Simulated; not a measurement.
## Group exchange: C3H8 + C3H10SSi → C3H10Si + C3H8S

Gas-phase species: C3H8 (propane) `CCC`, singlet; C3H10SSi `CC(C)S[SiH3]`, singlet; C3H10Si `CC(C)[SiH3]`, singlet; C3H8S (2-propanethiol) `CC(C)S`, singlet. The partners trade H for SiH3: C–H and S–SiH3 bonds give way to C–SiH3 and S–H.

Shapes, held fixed at every level: PBE0-D4/def2-TZVP. Flexible molecules stand in one conformer, not always the lowest. Programs: an electronic-structure code. Electronic energies: no zero-point or thermal term.

Task: Estimate ΔE of this reaction.

Result: The highest level, CCSD(T)/CBS estimate, gives ΔE = +68.3 kJ/mol; the levels span +65.3 to +72.2. The column of differences is taken from that level and isn't an error. No measured value is set beside it here. The CBS estimate extrapolates MP2 from def2-TZVPP and def2-QZVPP and adds CCSD(T) − MP2 in the triple-zeta set, cores frozen.

```
               level                    kind  ΔE (kJ/mol)  less CCSD(T)/CBS estimate
       HF/def2-TZVPP            Hartree–Fock        +72.2                       +3.9
  wB97M-V/def2-TZVPP  range-separated hybrid        +65.9                       -2.4
  wB97X-V/def2-TZVPP  range-separated hybrid        +66.8                       -1.5
   B2PLYP/def2-TZVPP           double hybrid        +69.3                       +1.0
  CCSD(T)/def2-TZVPP   coupled cluster or CI        +65.5                       -2.8
     CCSD/def2-TZVPP   coupled cluster or CI        +65.3                       -3.0
CCSD(T)/CBS estimate   coupled cluster or CI        +68.3                        0.0
```

Cost: 23 timed runs behind this (inputs of 11 to 15 atoms) needed 2.6 s to 2.5 min of wall time each (median 7.5 s), on 2 to 4 threads of AMD EPYC 7B13 or AMD EPYC 7R13 (where recorded), plus one NVIDIA H100 GPU for 5 of the runs. Some hosts and some GPUs were shared with other jobs. The program was a development build.
